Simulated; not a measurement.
Saddle point of CH$_{11}$NOSi$_{2}$, closed shell (Si₂H₆O ([SiH3][O][SiH3]) + CH₅N ([CH3][NH2]) → CH₉NOSi₂ ([CH3][NH][SiH2][O][SiH3]) + H₂; bonds formed: Si1–N8, H2–H7; bonds broken: Si1–H2, H7–N8), PBE0-D4/def2-TZVP structure:

```json
{"atom": "Si1", "x (Å)": "-0.7954", "y (Å)": "0.4981", "z (Å)": "0.3501"}
{"atom": "H2", "x (Å)": "1.1527", "y (Å)": "0.7588", "z (Å)": "-0.0091"}
{"atom": "O3", "x (Å)": "-0.9601", "y (Å)": "1.0877", "z (Å)": "-1.1651"}
{"atom": "Si4", "x (Å)": "0.2452", "y (Å)": "1.7060", "z (Å)": "-2.1247"}
{"atom": "H5", "x (Å)": "-0.4590", "y (Å)": "1.3258", "z (Å)": "1.5295"}
{"atom": "H6", "x (Å)": "-2.1889", "y (Å)": "0.0204", "z (Å)": "0.6240"}
{"atom": "H7", "x (Å)": "0.9721", "y (Å)": "-0.3996", "z (Å)": "0.1792"}
{"atom": "N8", "x (Å)": "0.0837", "y (Å)": "-1.1360", "z (Å)": "0.4392"}
{"atom": "C9", "x (Å)": "0.0987", "y (Å)": "-1.8287", "z (Å)": "1.7256"}
{"atom": "H10", "x (Å)": "1.1901", "y (Å)": "0.6535", "z (Å)": "-2.5773"}
{"atom": "H11", "x (Å)": "0.9717", "y (Å)": "2.8386", "z (Å)": "-1.5034"}
{"atom": "H12", "x (Å)": "-0.4811", "y (Å)": "2.2134", "z (Å)": "-3.3206"}
{"atom": "H13", "x (Å)": "-0.1616", "y (Å)": "-1.7445", "z (Å)": "-0.3355"}
{"atom": "H14", "x (Å)": "0.6093", "y (Å)": "-1.1979", "z (Å)": "2.4555"}
{"atom": "H15", "x (Å)": "0.6386", "y (Å)": "-2.7729", "z (Å)": "1.6513"}
{"atom": "H16", "x (Å)": "-0.9160", "y (Å)": "-2.0226", "z (Å)": "2.0814"}
```

Energies are electronic, without zero-point energy. Barriers and step energies count from the start structure reached by relaxing down the imaginary mode; all methods use the PBE0-D4 structures, on which another method's saddle can fall below an end. Basis: def2-TZVPP, with def2-QZVPP for the basis limit; cores frozen in the correlated methods. B3LYP uses VWN-RPA correlation. Extrapolation: Hartree–Fock as exp(−7.88 √X), correlation as X^−2.97.

| method | barrier (kcal/mol) | step energy (kcal/mol) |
| --- | --- | --- |
| SPW92 | 29.35 | -0.62 |
| PBE-D4 | ? | -4.32 |
| BLYP-D4 | 37.69 | -7.10 |
| r2SCAN-D4 | 37.17 | -5.46 |
| B97M-V | 38.38 | -5.09 |
| PBE0-D4 | ? | -4.36 |
| B3LYP-D4 | 40.11 | -6.82 |
| r2SCAN0-D4 | 39.20 | -5.29 |
| BHLYP-D4 | 44.02 | -6.74 |
| CAM-B3LYP-D4 | 41.45 | -6.43 |
| wB97X-V | 41.73 | -5.40 |
| wB97M-V | 40.79 | -5.26 |
| B2PLYP | 42.69 | -6.40 |
| PBE-QIDH | 40.75 | -4.77 |
| RPA on PBE | 43.12 | -5.32 |
| HF | ? | -8.41 |
| MP2 | 41.46 | -6.73 |
| CCSD | 44.43 | -5.65 |
| CCSD(T) | 42.43 | -5.54 |

Task: Fill in the withheld barriers. (Judge from chemistry; the value comes from the calculation.)

Result: By the calculation: PBE-D4 34.65; PBE0-D4 37.60; HF 53.79 kcal/mol. Each is the energy of the saddle less that of the start structure, by the same method.

For comparison, the barrier by CCSD(T) at an estimated basis limit (MP2 extrapolated from triple and quadruple zeta, plus CCSD(T) − MP2 in triple zeta) is 41.78 kcal/mol.

No T1 diagnostic of these runs exceeds 0.012.

Labels in which every atom is bracketed show which atoms are joined, not bond orders.

For scale, one of the runs: CCSD(T)/def2-TZVPP, 331 basis functions, launched by `dft run in.yaml --threads 8 --pin off --events-out ev --progress --plain --max-ram 19148MiB`. Hardware: 8 CPU threads of an Intel Xeon, shared host. Wall time 6.3 min; peak host memory 14 GiB.
